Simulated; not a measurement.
Results of a calculation; reference values are marked as such.
Problem. The hassium ion Hs20+ is in [Hg] 5f(5/2: 6, 7/2: 2). Code: a radial shooting solver on a logarithmic mesh with Libxc functionals. Model: Dirac Kohn-Sham, relativistic LDA (MacDonald-Vosko exchange, VWN5 correlation), spin-unpolarised, spherical densities, finite nucleus; Fermi nuclear charge, rms radius of each element as measured or else 0.836 A^(1/3) + 0.57 fm. Sub-shells are occupied by j as written (lower j first in brackets). One electron is removed from 6s1/2, 5d5/2, 5f5/2, 5f7/2 in turn, with full relaxation. Which removal costs least, and what does each cost?

Solution. 5f7/2 462.18 eV; 5f5/2 468.39 eV; 6s1/2 494.82 eV; 5d5/2 641.83 eV. The 5f7/2 electron leaves first.

Cost: 5 timed runs behind this took 0.17 to 0.18 s of wall time each (median 0.18 s), on one thread (processor not recorded).
